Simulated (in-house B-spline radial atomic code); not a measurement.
## One electron outside the [He] 2s2 2p6 core: Es88+

Computed with a B-spline radial code for spherical atoms, no-pair Dirac-Coulomb Hamiltonian, finite nucleus. Rungs: frozen-core Dirac-Hartree-Fock (DHF); Brueckner orbitals from the second-order correlation potential; the same with the Coulomb interaction screened by the core and the hole-particle interaction summed; Breit and QED terms from differences of relaxed Dirac-Fock atoms, where computed. Partial waves beyond l = 6 are extrapolated. The tables show a selection of states; those near core-excited levels, with erratic corrections or far from their DHF start are never shown.

Removal energies (eV):

| state | DHF | second order | screened | Breit + QED | final |
| --- | --- | --- | --- | --- | --- |
| 3s1/2 | 14692.5 | 14693.7 | 14693.7 | -35.4 | 14658.3 |
| 3p1/2 | 14432.1 | 14433.7 | 14433.7 | -34.9 | 14398.8 |
| 3p3/2 | 12846.9 | 12848 | 12848 | -17.4 | 12830.6 |
| 3d3/2 | 12572.6 | 12574.1 | 12574.1 | -12.7 | 12561.4 |
| 3d5/2 | 12245.8 | 12246.9 | 12246.9 | -6.69 | 12240.2 |
| 4s1/2 | 7896.44 | 7896.96 | 7896.96 | -13.8 | 7883.18 |
| 4p1/2 | 7790.51 | 7791.2 | 7791.19 | -13.5 | 7777.74 |
| 4p3/2 | 7143.04 | 7143.54 | 7143.54 | -7.03 | 7136.51 |
| 4d3/2 | 7038.87 | ? | ? | ? | ? |
| 4d5/2 | 6897.88 | 6898.28 | 6898.28 | -2.52 | 6895.76 |
| 4f5/2 | 6847.07 | 6847.41 | 6847.41 | - | - |
| 4f7/2 | 6785.53 | ? | ? | ? | ? |
| 5s1/2 | 4908.27 | 4908.51 | 4908.5 | - | - |
| 5p1/2 | 4855.75 | 4856.06 | 4856.06 | - | - |

**Question.** What does correlation do to 4f7/2?

**Answer.** It adds 0.3039 eV to the removal energy in second order and 0.3048 eV with screening, giving 6785.84 eV before Breit and QED terms, which weren't computed for this state.

**Question.** What does correlation do to 4d3/2?

**Answer.** It adds 0.5194 eV to the removal energy in second order and 0.5156 eV with screening; Breit and QED add -4.87 eV, for a final 7034.52 eV.

**Question.** How does the lowest state compare with the NIST ionisation energy?

**Answer.** 3s1/2 is bound by 14658.3 eV, without recoil; NIST lists 14700 ± 300 eV (tabulated theory), a difference of -42 eV.

Electric-dipole lines from 3s1/2 (reduced matrix elements in atomic units, length form, static core polarisation, sign of DHF taken positive):

```json
{"upper": "3p1/2", "DHF": "0.09438", "+ core polarisation": "0.0938", "+ Brueckner": "0.09379", "λ (nm)": "4.7784", "A (s⁻¹)": "8.17e+10"}
```

Magnetic hyperfine constants per unit nuclear g factor (MHz, nucleus as a uniformly magnetised ball; they apply to isotopes with nuclear spin):

| state | DHF | + core polarisation | + Brueckner |
| --- | --- | --- | --- |
| 3s1/2 | 2.946e+07 | 2.998e+07 | 2.999e+07 |
| 3p1/2 | 1.105e+07 | 1.124e+07 | 1.125e+07 |
| 3p3/2 | 629400 | 624400 | 624600 |
| 4s1/2 | 1.182e+07 | 1.201e+07 | 1.201e+07 |
| 4p1/2 | 4.529e+06 | 4.593e+06 | 4.595e+06 |
| 4p3/2 | 265600 | 261600 | 261700 |

The calculation behind this took 39 s of wall time on one thread (processor not recorded).
